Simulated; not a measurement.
Correlation energies from several functionals, in hartree. Species: Si3+ [Ne] 3s1; Mn2+ [Ar] 3d5; Be [He] 2s2; Si4+ [Ne]; Mn [Ar] 3d5 4s2. Calculated with a radial shooting solver on a logarithmic mesh with Libxc functionals: non-relativistic Kohn-Sham, exchange-only PBE, spin-polarised, spherical densities, point nucleus. Every spin shell is full or empty, so the densities are truly spherical. Functionals are evaluated on that one density, not self-consistently.

| functional | Si3+ | Mn2+ | Be | Si4+ | Mn |
|---|---|---|---|---|---|
| PW92 | -0.90798 | -1.9745 | -0.22366 | -0.87655 | -2.0501 |
| VWN5 | -0.91266 | -1.9845 | -0.22440 | -0.88107 | -2.0601 |
| PZ | -0.90495 | -1.9632 | -0.22338 | -0.87389 | -2.0393 |
| Wigner | -0.54696 | -1.1251 | -0.18317 | -0.53527 | -1.2113 |
| PBE | -0.39990 | -1.0035 | -0.084388 | -0.38934 | -1.0397 |
| PBEsol | -0.47387 | -1.1555 | -0.10348 | -0.45937 | -1.2024 |
| LYP | -0.45508 | -1.0325 | -0.094955 | -0.42904 | -1.0832 |
| PW91 | -0.44506 | -1.0965 | -0.093164 | -0.43310 | -1.1350 |
| AM05 | -0.81933 | -1.8118 | -0.19573 | -0.79140 | -1.8774 |
| OP (B88) | -0.44253 | -0.99629 | -0.099192 | -0.43379 | -1.0349 |
| TPSS | -0.40139 | -1.0068 | -0.086032 | -0.39276 | -1.0442 |
| revTPSS | -0.41090 | -1.0241 | -0.091671 | -0.40158 | -1.0661 |
| SCAN | -0.39827 | -1.0008 | -0.083062 | -0.37837 | -1.0566 |
| B95 | -0.48020 | -1.1899 | -0.092008 | -0.46936 | -1.2315 |
| Tao-Mo | -0.36219 | -0.94600 | -0.063615 | -0.35319 | -0.98006 |

Cost: 5 timed runs behind this took 0.05 to 0.11 s of wall time each (median 0.07 s), on one thread (processor not recorded).
